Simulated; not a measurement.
```yaml
crystal:
  periodic: [false, false, false]
  atoms:
    - {symbol: Br, position_ang: [1.304507, 0.075575, 2.280628]}
    - {symbol: Br, position_ang: [0.424775, -0.117362, -2.599217]}
    - {symbol: Br, position_ang: [3.337832, -0.207872, -0.577304]}
    - {symbol: C, position_ang: [-2.195386, -0.675309, -0.513332]}
    - {symbol: C, position_ang: [-3.451248, -0.483683, 0.292966]}
    - {symbol: C, position_ang: [-3.294200, 0.899087, 0.841741]}
    - {symbol: C, position_ang: [-1.705145, 0.833797, 1.256373]}
    - {symbol: C, position_ang: [0.318662, 2.859636, -1.139691]}
    - {symbol: C, position_ang: [0.610408, 4.179567, -0.787680]}
    - {symbol: C, position_ang: [2.095223, 4.043060, -0.211277]}
    - {symbol: C, position_ang: [1.921179, 2.796907, 0.600846]}
    - {symbol: C, position_ang: [0.414253, -2.896492, 1.109684]}
    - {symbol: C, position_ang: [0.377802, -4.348837, 0.583437]}
    - {symbol: C, position_ang: [1.568062, -4.289150, -0.434849]}
    - {symbol: C, position_ang: [1.287235, -2.998799, -1.130937]}
    - {symbol: Cr, position_ang: [0.936458, -0.130812, -0.200232]}
    - {symbol: O, position_ang: [-1.103680, 0.071070, 0.240140]}
    - {symbol: O, position_ang: [0.998065, 2.001274, -0.164363]}
    - {symbol: O, position_ang: [0.702736, -2.137610, -0.117831]}
    - {symbol: H, position_ang: [-1.799378, -1.754824, -0.551235]}
    - {symbol: H, position_ang: [-2.219551, -0.236065, -1.511151]}
    - {symbol: H, position_ang: [-4.382446, -0.562158, -0.326745]}
    - {symbol: H, position_ang: [-3.508867, -1.229211, 1.144844]}
    - {symbol: H, position_ang: [-3.450518, 1.750300, 0.141687]}
    - {symbol: H, position_ang: [-3.942300, 1.230150, 1.779298]}
    - {symbol: H, position_ang: [-1.259096, 1.854216, 1.221587]}
    - {symbol: H, position_ang: [-1.528746, 0.455284, 2.220741]}
    - {symbol: H, position_ang: [-0.767198, 2.559911, -1.154670]}
    - {symbol: H, position_ang: [0.705654, 2.595171, -2.200634]}
    - {symbol: H, position_ang: [0.573058, 4.925766, -1.627016]}
    - {symbol: H, position_ang: [-0.028480, 4.590974, 0.019943]}
    - {symbol: H, position_ang: [2.784312, 3.994370, -1.060273]}
    - {symbol: H, position_ang: [2.465804, 4.947894, 0.413276]}
    - {symbol: H, position_ang: [2.885775, 2.150436, 0.586265]}
    - {symbol: H, position_ang: [1.603436, 2.955978, 1.595477]}
    - {symbol: H, position_ang: [-0.589519, -2.482920, 1.398403]}
    - {symbol: H, position_ang: [1.171844, -2.632259, 1.842772]}
    - {symbol: H, position_ang: [0.566212, -5.056404, 1.474215]}
    - {symbol: H, position_ang: [-0.609752, -4.594240, 0.094978]}
    - {symbol: H, position_ang: [2.527104, -4.297421, 0.020164]}
    - {symbol: H, position_ang: [1.485762, -5.187939, -1.177884]}
    - {symbol: H, position_ang: [2.234285, -2.537492, -1.542374]}
    - {symbol: H, position_ang: [0.547772, -3.111799, -1.995529]}
basis:
  gaussian: {orbitals: 6-31G}
magnetization: {spin_polarized: true, initial_magnetization: 3}
hamiltonian: {xc: {name: PBEsol}, dispersion: d4}
scf: {omitted_lower_state_checks: [starts]}
output: {forces: true}
```

```sh
$ dft run in.yaml --threads 2 --pin off --events-out ev --progress --plain --max-ram 20480MiB --backend cuda --devices 0, --max-vram 18GiB
```

Shortened log:

```
Functional definition: PBEsol
4631 factors; their error is unknown
mean field evaluation 1: about -257180.2663 eV, gradient 6.5e1 eV
mean field evaluation 2: about -257140.4394 eV, gradient 1.1e2 eV
mean field evaluation 4: about -257197.6408 eV, gradient 3.2e1 eV
mean field evaluation 8: about -257201.8086 eV, gradient 5.2e-1 eV
mean field evaluation 16: about -257201.5401 eV, gradient 6.3e-3 eV
mean field -257201.54012070 eV, -9451.9822619704 hartree, gradient 2.0e-5 eV, S^2 3.796040; 0 other end points of the search recorded, 0 dependent functions left out
reference -257201.54018382 eV, -9451.9822642899 hartree; 126, 123 occupied and 173, 176 virtual orbitals, 4631 factors
Total energy: -257202.27384349 eV, -9452.0092257854 hartree
Atom 0 force    -0.072520    -0.185956     0.061585 eV/Å
Atom 1 force    -0.172690    -0.097651    -0.193376 eV/Å
Atom 2 force     0.103026    -0.103359    -0.076160 eV/Å
Atom 3 force     1.363094    -1.833323     0.059020 eV/Å
Atom 4 force    -1.129542    -0.711081     0.192744 eV/Å
Atom 5 force     1.263599     1.856203     2.926618 eV/Å
Atom 6 force    -2.354120     3.314751    -0.856390 eV/Å
Atom 7 force    -1.749788    -4.076712    -3.422459 eV/Å
Atom 8 force     1.773180     4.918608     1.351853 eV/Å
Atom 9 force    -0.695459     2.299281     0.465537 eV/Å
Atom 10 force     3.868382    -1.332456    -1.284644 eV/Å
Atom 11 force    -1.911620    -0.178402    -0.523250 eV/Å
Atom 12 force     0.821555    -0.267475     1.574658 eV/Å
Atom 13 force    -2.521620    -2.322703    -1.367366 eV/Å
Atom 14 force     0.687732     0.002507    -2.502537 eV/Å
Atom 15 force    -0.153694     0.940039     0.633317 eV/Å
Atom 16 force     0.068761    -1.389255    -1.414537 eV/Å
Atom 17 force    -1.125350    -1.618419    -0.159181 eV/Å
Atom 18 force     0.213601     1.456569    -0.328677 eV/Å
Atom 19 force    -0.600596     1.185921    -0.230991 eV/Å
Atom 20 force    -0.000702     0.053297    -0.443500 eV/Å
Atom 21 force     0.478830    -0.272936     0.173219 eV/Å
Atom 22 force    -0.043499     0.455919    -0.639622 eV/Å
Atom 23 force     0.151651    -0.472520    -0.327235 eV/Å
Atom 24 force     1.068775    -1.056044    -1.465377 eV/Å
Atom 25 force    -0.084004    -0.185900     0.055465 eV/Å
Atom 26 force     0.181292    -1.052478     1.743413 eV/Å
Atom 27 force     0.563250     0.142319     0.142079 eV/Å
Atom 28 force    -0.312087     0.095931     1.330504 eV/Å
Atom 29 force    -0.010745    -0.521620     0.342814 eV/Å
Atom 30 force    -0.073934    -0.053718     0.045092 eV/Å
Atom 31 force     0.315320    -0.546786    -0.207397 eV/Å
Atom 32 force    -0.797793    -1.127595    -0.697029 eV/Å
Atom 33 force    -1.108308     0.889268     0.435833 eV/Å
Atom 34 force    -0.755349     0.159918     1.551856 eV/Å
Atom 35 force     0.560732    -0.380275     0.349147 eV/Å
Atom 36 force     0.355805    -0.179642     0.491456 eV/Å
Atom 37 force    -0.286254     0.590432    -1.200820 eV/Å
Atom 38 force     0.717740     0.149223     0.251112 eV/Å
Atom 39 force     1.280380    -0.088027     0.883731 eV/Å
Atom 40 force     0.325682     1.289833     1.047558 eV/Å
Atom 41 force    -0.786482     0.015666     0.350061 eV/Å
Atom 42 force     0.583768     0.238647     0.881876 eV/Å
Dipole moment:    -1.604811    -0.064996     0.224265 e Å
Checks for a lower state left out: starts
```

Hardware: 2 threads of AMD EPYC 7R13 on a shared host and a share (18 GiB) of an NVIDIA H100 80GB HBM3. Wall time 7 s, peak host memory 1.2 GiB.

The 6-31G sets use Cartesian d functions.
